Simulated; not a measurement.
Born–Oppenheimer molecular dynamics of BClF2H2O (7 atoms, charge 0, multiplicity 1). It starts at the highest image of a converged band, a first-order saddle point between two minima.

All numbers below come from RKS LDA/6-31G* in the program.

- ensemble: NVE (velocity Verlet)
- time step: 0.5 fs
- steps asked: 200
- starting velocities drawn for: 300 K
- seed: 7035

Frames 5 fs apart, positions in Å, forces in eV/Å.

Velocities at 30 fs (Å/ps):

```
B -1.46 10.75 8.31
Cl 0.38 0.81 -3.70
F 2.21 -0.46 2.02
F -1.92 -1.68 1.75
O -1.27 -5.37 0.62
H 8.86 -1.98 -16.61
H 7.79 -16.13 -23.10
```

```xyz
7
Properties=species:S:1:pos:R:3:forces:R:3 time_fs=30 energy_less_start_eV=-0.045 T=369
B 0.049 -0.133 0.070 0.32 -0.70 0.41
Cl -0.044 0.154 2.116 0.01 0.65 -1.47
F 1.161 0.267 -0.571 -0.56 -0.22 1.04
F -1.073 -0.016 -0.677 0.24 0.05 0.94
O 0.116 -1.773 0.429 1.19 0.92 -1.24
H -0.639 -2.134 -0.062 -0.72 -0.50 0.12
H 0.029 -1.714 1.424 -0.48 -0.18 0.20
7
Properties=species:S:1:pos:R:3:forces:R:3 time_fs=35 energy_less_start_eV=-0.099 T=454
B 0.045 -0.089 0.114 0.14 -1.22 -0.17
Cl -0.042 0.160 2.092 -0.01 0.71 -1.46
F 1.167 0.263 -0.553 -0.84 -0.11 1.20
F -1.080 -0.024 -0.662 0.60 0.26 1.21
O 0.117 -1.794 0.416 0.15 0.33 -0.69
H -0.640 -2.182 -0.100 0.23 0.09 0.57
H -0.003 -1.823 1.420 -0.28 -0.07 -0.67
7
Properties=species:S:1:pos:R:3:forces:R:3 time_fs=40 energy_less_start_eV=-0.195 T=602
B 0.044 -0.070 0.155 -0.15 -1.23 -0.55
Cl -0.040 0.171 2.059 -0.05 0.73 -1.18
F 1.164 0.258 -0.521 -0.66 -0.02 1.08
F -1.080 -0.029 -0.631 0.60 0.39 1.21
O 0.123 -1.810 0.390 0.08 -0.21 -0.40
H -0.639 -2.235 -0.053 -0.14 0.09 -0.66
H -0.093 -1.939 1.340 0.31 0.24 0.49
7
Properties=species:S:1:pos:R:3:forces:R:3 time_fs=45 energy_less_start_eV=-0.326 T=805
B 0.041 -0.079 0.184 -0.07 -1.22 -0.51
Cl -0.038 0.188 2.017 -0.10 0.63 -0.44
F 1.152 0.253 -0.476 -0.07 0.12 0.61
F -1.073 -0.028 -0.586 -0.02 0.40 0.70
O 0.129 -1.828 0.359 -0.67 -0.76 0.67
H -0.634 -2.247 -0.119 0.35 0.39 -0.33
H -0.121 -2.004 1.324 0.59 0.43 -0.70
7
Properties=species:S:1:pos:R:3:forces:R:3 time_fs=50 energy_less_start_eV=-0.414 T=940
B 0.037 -0.115 0.203 0.39 -0.98 -0.15
Cl -0.037 0.208 1.973 -0.16 0.47 0.55
F 1.140 0.249 -0.423 0.64 0.22 -0.07
F -1.067 -0.023 -0.533 -0.96 0.27 -0.15
O 0.129 -1.855 0.330 0.75 0.54 -1.42
H -0.577 -2.189 -0.268 -0.13 -0.10 0.35
H -0.055 -2.000 1.266 -0.53 -0.42 0.91
7
Properties=species:S:1:pos:R:3:forces:R:3 time_fs=55 energy_less_start_eV=-0.356 T=851
B 0.040 -0.172 0.218 0.42 -0.56 -0.14
Cl -0.038 0.232 1.933 -0.22 0.28 1.61
F 1.136 0.248 -0.371 1.10 0.14 -0.68
F -1.072 -0.015 -0.481 -1.29 0.03 -0.69
O 0.138 -1.876 0.291 0.60 0.45 1.03
H -0.552 -2.151 -0.349 -0.43 -0.33 0.32
H -0.070 -2.057 1.273 -0.18 -0.01 -1.45
7
Properties=species:S:1:pos:R:3:forces:R:3 time_fs=60 energy_less_start_eV=-0.296 T=758
B 0.052 -0.240 0.229 -0.09 0.61 -0.46
Cl -0.039 0.257 1.903 -0.26 0.06 2.20
F 1.145 0.248 -0.327 0.95 -0.26 -1.00
F -1.092 -0.006 -0.437 -0.57 -0.44 -0.66
O 0.155 -1.891 0.254 -0.20 0.14 -1.48
H -0.591 -2.170 -0.345 0.36 0.16 -0.05
H -0.147 -2.143 1.130 -0.18 -0.26 1.46
7
Properties=species:S:1:pos:R:3:forces:R:3 time_fs=65 energy_less_start_eV=-0.106 T=465
B 0.062 -0.295 0.230 -0.40 1.73 -0.51
Cl -0.043 0.283 1.888 -0.25 -0.24 2.25
F 1.165 0.245 -0.296 0.39 -0.71 -1.08
F -1.119 -0.003 -0.401 0.30 -0.86 -0.58
O 0.168 -1.905 0.210 -1.13 -0.84 1.47
H -0.586 -2.167 -0.371 0.07 0.15 -0.65
H -0.207 -2.234 1.111 1.02 0.78 -0.89
7
Properties=species:S:1:pos:R:3:forces:R:3 time_fs=70 energy_less_start_eV=-0.070 T=409
B 0.064 -0.313 0.221 -0.22 2.12 -0.07
Cl -0.048 0.307 1.888 -0.17 -0.52 1.85
F 1.190 0.233 -0.278 -0.16 -0.88 -1.10
F -1.143 -0.010 -0.373 0.75 -0.97 -0.74
O 0.167 -1.928 0.174 0.24 0.95 -1.83
H -0.538 -2.128 -0.504 0.17 -0.12 0.47
H -0.111 -2.216 1.043 -0.61 -0.58 1.42
7
Properties=species:S:1:pos:R:3:forces:R:3 time_fs=75 energy_less_start_eV=-0.061 T=396
B 0.062 -0.285 0.210 -0.07 1.36 0.43
Cl -0.054 0.328 1.901 -0.07 -0.63 1.38
F 1.214 0.211 -0.275 -0.41 -0.64 -1.10
F -1.158 -0.029 -0.355 0.73 -0.61 -0.96
O 0.167 -1.941 0.130 0.59 0.76 1.49
H -0.489 -2.125 -0.574 -0.61 -0.45 0.28
H -0.075 -2.245 1.076 -0.15 0.21 -1.53
7
Properties=species:S:1:pos:R:3:forces:R:3 time_fs=80 energy_less_start_eV=-0.192 T=597
B 0.057 -0.228 0.209 0.03 0.47 0.72
Cl -0.061 0.344 1.923 0.01 -0.55 0.82
F 1.232 0.180 -0.285 -0.55 -0.25 -0.96
F -1.164 -0.056 -0.349 0.49 -0.09 -1.05
O 0.175 -1.941 0.094 0.14 0.64 -0.96
H -0.531 -2.203 -0.553 0.18 0.23 0.15
H -0.108 -2.284 0.945 -0.30 -0.45 1.27
7
Properties=species:S:1:pos:R:3:forces:R:3 time_fs=85 energy_less_start_eV=-0.147 T=527
B 0.053 -0.160 0.223 0.09 -0.39 0.45
Cl -0.068 0.357 1.951 0.08 -0.40 0.35
F 1.244 0.146 -0.307 -0.79 0.16 -0.58
F -1.164 -0.084 -0.355 0.43 0.44 -0.84
O 0.183 -1.936 0.056 -0.88 -1.06 1.71
H -0.563 -2.239 -0.517 0.17 0.55 -0.53
H -0.150 -2.349 0.923 0.90 0.70 -0.56
```

Of the whole run (100 fs, mean temperature of the second half 566 K): The conserved energy stayed within 0.093 meV per atom of its start (net change -0.056 meV per atom), so the integration is sound. The kinetic energy rose, since the run started high on the potential surface and went downhill. It ends in pieces (BClF2 + H2O), so much of that is their flight and rotation, not heat. A run of 0.1 ps of so small a system gives no equilibrium averages. The orbitals stay closed-shell, which can raise the energy where a bond breaks towards radicals; this wasn't checked here.

Time of the run: 4.7 min on 1 thread of Arm Neoverse V1, with other jobs on the host, peak memory 0.14 GiB.
